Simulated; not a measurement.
Results of a calculation; reference values are marked as such.
Question: The table gives one normalised radial function P(r) = r R(r) (large component) of Mc in [Rn] 5f14 6d10 7s2 7p3 (r in bohr). Level of theory: Dirac Kohn-Sham, B86b exchange with PBE correlation, spin-unpolarised, spherical densities, finite nucleus; open shells fill j = l - 1/2 first; Fermi nuclear charge, rms radius 6.1 fm (estimated from 0.836 A^(1/3) + 0.57 fm) (a radial shooting solver on a logarithmic mesh with Libxc functionals).

| r | P |
|---|---|
| 0.001903 | 0.0800 |
| 0.002642 | 0.0826 |
| 0.003668 | 0.0786 |
| 0.005091 | 0.0646 |
| 0.007068 | 0.0370 |
| 0.009733 | -0.0043 |
| 0.01351 | -0.0565 |
| 0.01876 | -0.1022 |
| 0.02604 | -0.1113 |
| 0.03614 | -0.0530 |
| 0.05018 | 0.0660 |
| 0.06965 | 0.1564 |
| 0.09669 | 0.0850 |
| 0.1342 | -0.1317 |
| 0.1848 | -0.1994 |
| 0.2566 | 0.0780 |
| 0.3562 | 0.2921 |
| 0.4945 | -0.0397 |
| 0.6865 | -0.4256 |
| 0.9529 | -0.1291 |
| 1.323 | 0.5394 |
| 1.836 | 0.8239 |
| 2.549 | 0.6094 |
| 3.511 | 0.2776 |
| 4.873 | 0.0738 |
| 6.765 | 0.0103 |
| 9.391 | 0.0006 |
| 13.04 | 0.0000 |

Which n and l does it have? It may be an empty orbital.

Answer: n = 7, l = 0: the number of nodes gives n - l - 1 = 6, the rise at small r points to l (this Dirac orbital starts outside the nucleus as r^gamma with gamma = sqrt((l + 1)^2 - (Z/c)^2) = 0.54; the j = 1/2 orbital of l + 1 starts with the same power, but with a smaller coefficient, and then steepens), and the extent must fit the shell. The curve is that of 7s1/2. 7s1/2: eigenvalue -16.702 eV, 6 radial nodes at r = 0.00945, 0.0423, 0.111, 0.239, 0.482, 1.02 bohr, <r> = 2.09 bohr, 90 % of the charge inside 3.02 bohr.

Timing: the calculation behind this took 0.3 s on one thread (processor not recorded).
